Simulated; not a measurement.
Reactions of `C=C(S)I`.

Program: an electronic-structure code. Geometries: PBE0-D4/def2-TZVP. ΔE: electronic, gas phase. CBS: MP2 limit from def2 TZ/QZ plus the TZ coupled-cluster correction, frozen cores. This one scheme is used for every species, atoms too. DFT in def2-TZVPP. No spin–orbit coupling; open shells (•) take unrestricted orbitals. Spin–orbit coupling would lower the free atoms: a little for C, S; strongly for I. def2 core potentials past Kr. Bonds to I are less sure, by a few kJ/mol each and by 10 to 20 or more in all where they break to atoms, as the def2 sets lack core-valence functions. Each species was taken in one conformer, which may not be the lowest.

| reaction | CCSD(T)/CBS(def2) (kJ/mol) |
| --- | --- |
| `C=C(S)I` + H₂ → `C=CS` + HI | -63 |
| `C=C(S)I` → 2 C• + 3 H• + I• + S• | ? |
| `C=C(S)I` + NH₃ → `C=C(N)I` + H₂S | 3 |
| `C=C(S)I` + HCl → `C=C(Cl)I` + H₂S | 23 |
| `C=C(S)I` + H₂O → `C=C(O)S` + HI | 19 |

Fill in the missing values. (Best estimate.)

The program gave: `C=C(S)I` → 2 C• + 3 H• + I• + S•: +2423.3 kJ/mol.

Largest T1 diagnostic: 0.012, for `C=C(O)S`.

Wall times of runs on species here: PBE0-D4/def2-TZVP vibrational analysis (11 runs), 0.15 s to 1.9 min each. They ran on 2 to 4 threads of various AMD EPYC, Arm Neoverse and Intel Xeon processors (where recorded). Some shared hosts; development build.
